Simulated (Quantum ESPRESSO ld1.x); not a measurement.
Results of a calculation; reference values are marked as such.
Species: the neptunium ion Np3+. Configuration: [Hg] 5f4 6p5.5 6d0.5 (fractional occupations, a model configuration).

Code: ld1.x of Quantum ESPRESSO 7.5. Model: Dirac Kohn-Sham, relativistic LDA (MacDonald-Vosko exchange, VWN5 correlation), spin-unpolarised, spherical densities, point nucleus; open shells fill j = l - 1/2 first.

Energy parts (hartree):
total: -28792.82
kinetic: 35380.78
electron-nucleus: -74421.69
Hartree: 10649.96
exchange-correlation: -401.88

Orbitals (lengths in bohr, moments of r in powers of bohr):
orbital  occ.  eigenvalue (hartree)   <1/r>       <r^4>  small-component weight
1s1/2       2              -4337.22   124.8   1.878e-07                1.30e-01
2s1/2       2              -814.814   31.60  0.00002534                3.07e-02
2p1/2       2              -786.052   31.45  0.00001448                3.08e-02
2p3/2       4              -639.873   23.00  0.00002766                2.59e-02
3s1/2       2              -207.243   11.49   0.0008993                1.06e-02
3p1/2       2              -194.191   11.37   0.0007614                1.05e-02
3p3/2       4              -160.364   9.132    0.001220                9.08e-03
3d3/2       4              -139.857   9.044   0.0007680                8.99e-03
3d5/2       6              -132.993   8.595   0.0008789                8.63e-03
4s1/2       2              -53.8065   4.928     0.01815                3.85e-03
4p1/2       2              -47.9080   4.813     0.01843                3.75e-03
4p3/2       4              -39.0238   4.038     0.02832                3.19e-03
4d3/2       4              -29.6624   3.865     0.02942                2.99e-03
4d5/2       6              -28.0249   3.706     0.03312                2.86e-03
4f5/2       6              -15.6531   3.447     0.03453                2.52e-03
4f7/2       8              -15.2203   3.388     0.03657                2.47e-03
5s1/2       2              -12.7350   2.198      0.3224                1.26e-03
5p1/2       2              -10.4206   2.085      0.3857                1.16e-03
5p3/2       4              -8.27439   1.796      0.5997                9.67e-04
5d3/2       4              -4.89189   1.575       1.005                7.73e-04
5d5/2       6              -4.57124   1.515       1.146                7.30e-04
5f5/2       4              -1.04941  0.9976       8.986                3.41e-04
5f7/2       0              -1.01213  0.9734       9.967                3.27e-04
6s1/2       2              -2.69690  0.9310       7.505                3.10e-04
6p1/2       2              -2.01597  0.8291       11.75                2.51e-04
6p3/2     3.5              -1.65117  0.7135       19.49                1.95e-04
6d3/2     0.5              -0.87201  0.5185       68.70                1.04e-04
6d5/2       0              -0.83922  0.4999       78.04                9.78e-05

The highest occupied level is 6d3/2 at -23.729 eV. The configuration is held as typed, so some empty levels lie below it. The density falls to 0.001 e/bohr^3 at r = 3.68 bohr. Summed over all electrons, <r^2> = 52.89 bohr^2, which gives a Langevin (diamagnetic) susceptibility term of -41.9 x 10^-6 cm^3/mol.

Cost: the calculation behind this took 1 s (wall time) on one thread (processor not recorded).
